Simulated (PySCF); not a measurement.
Stepwise substitution at one centre (Ge F-OCH3). Gas-phase values, no solvent. One relaxed conformer stands for each flexible species; it need not be the lowest. Strings in code marks are SMILES.

Method: PBE-D3(BJ)/def2-TZVP // B3LYP-D3(BJ)/def2-SVP (PySCF 2.14.0). All candidates: neutral, multiplicity 1. Excitations are Tamm–Dancoff values on a coarser integration grid. The basis has no diffuse functions, so Rydberg states are missing or too high.

- LUMO: -0.92 eV
- T1 excitation (TDA): 5.37 eV
- S1 excitation (TDA): 5.69 eV

### Question
Name which member has these values.
A. `C[O][Ge]([F])([O]C)[O]C`
B. `C[O][Ge]([F])([F])[F]`
C. `C[O][Ge]([F])([F])[O]C` (C–O–Ge–F torsion 170°, F–Ge–O–C torsion 67°)
D. `C[O][Ge]([O]C)([O]C)[O]C`

### Answer
D, `C[O][Ge]([O]C)([O]C)[O]C`. The others give `C[O][Ge]([F])([F])[O]C` (C–O–Ge–F torsion 170°, F–Ge–O–C torsion 67°): -1.77 eV, 5.20 eV, 5.52 eV; `C[O][Ge]([F])([F])[F]`: -2.37 eV, 5.11 eV, 5.48 eV; `C[O][Ge]([F])([O]C)[O]C`: -1.27 eV, 5.33 eV, 5.64 eV
